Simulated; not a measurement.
These are the eigenvalues of the occupied orbitals of an atom or ion with whole-number occupations (Ry). All-electron calculation, scalar-relativistic Kohn-Sham, LB94 model potential, spin-polarised, spherical densities, finite nucleus; Fermi nuclear charge, rms radius of each element as measured or else 0.836 A^(1/3) + 0.57 fm. Program: a radial shooting solver on a logarithmic mesh with Libxc functionals.

| orbital | eigenvalue |
|---|---|
| 1s down | -10900.50 |
| 1s up | -10900.49 |
| 2s up | -2415.092 |
| 2s down | -2415.055 |
| 2p up | -2017.061 |
| 2p down | -2017.026 |
| 3s up | -886.2294 |
| 3s down | -885.7253 |
| 3p up | -775.9344 |
| 3p down | -775.4529 |
| 3d up | -697.3577 |
| 3d down | -696.8631 |

Which element is it, and in what charge state? The configuration may be excited. Open shells, if any, are filled with parallel spins first.

Answer. Z = 100, fermium, charge +73: Fm73+ in [Ar] 3d9. The list shows which subshells hold electrons but not how many an open one holds; the 1s level, -5450.3 hartree, gives Z - s = 104.4 by -(Z - s)^2/2, which with screening and relativity narrows Z to a few neighbours, and the depths of the outer levels then fix element, charge and occupations together.

Time and hardware: the calculation behind this took 0.16 s of wall time on one thread (processor not recorded).
